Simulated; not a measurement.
Values are calculated unless marked as measured or tabulated.
Cm32+, configuration [Kr] 4d10 4f14 5s2 5p2 (the NIST ground configuration). Level of theory: Dirac Kohn-Sham, relativistic LDA (MacDonald-Vosko exchange, VWN5 correlation), spin-unpolarised, spherical densities, finite nucleus; open shells fill j = l - 1/2 first; Fermi nuclear charge, rms radius 5.8153 fm (a radial shooting solver on a logarithmic mesh with Libxc functionals). Some entries of the table are withheld. Estimate them.

| orbital | occ. | eigenvalue (Ry) | <r> (bohr) | r(max) (bohr) |
|---|---|---|---|---|
| 1s1/2 | 2 | -9429.645 | 0.01288 | 0.007561 |
| 2s1/2 | 2 | (1) | 0.05316 | 0.04570 |
| 2p1/2 | 2 | -1790.857 | (2) | 0.03220 |
| 2p3/2 | 4 | -1448.066 | (3) | 0.04162 |
| 3s1/2 | 2 | -524.4303 | 0.1384 | 0.1291 |
| 3p1/2 | 2 | -497.4687 | 0.1295 | 0.1190 |
| 3p3/2 | 4 | -417.2242 | 0.1487 | 0.1376 |
| 3d3/2 | 4 | -374.4570 | 0.1277 | 0.1052 |
| 3d5/2 | 6 | -358.4253 | 0.1333 | 0.1101 |
| 4s1/2 | 2 | -185.5835 | 0.2974 | 0.2853 |
| 4p1/2 | 2 | -173.1297 | 0.2944 | 0.2804 |
| 4p3/2 | 4 | -151.2645 | 0.3303 | 0.3154 |
| 4d3/2 | 4 | -131.3957 | 0.3233 | 0.3014 |
| 4d5/2 | 6 | -127.3426 | 0.3336 | 0.3111 |
| 4f5/2 | 6 | -101.1204 | 0.3144 | 0.2595 |
| 4f7/2 | 8 | -99.98825 | 0.3191 | 0.2636 |
| 5s1/2 | 2 | -88.06094 | 0.5710 | 0.5648 |
| 5p1/2 | 2 | -82.63796 | 0.5809 | 0.5730 |
| 5p3/2 | 0 | -75.63337 | 0.6333 | 0.6300 |

Answer. 
(1) 2s1/2 eigenvalue (Ry): -1848.982
(2) 2p1/2 <r> (bohr): 0.04276
(3) 2p3/2 <r> (bohr): 0.05348

The run behind this took 0.14 s of wall time on one thread (processor not recorded).
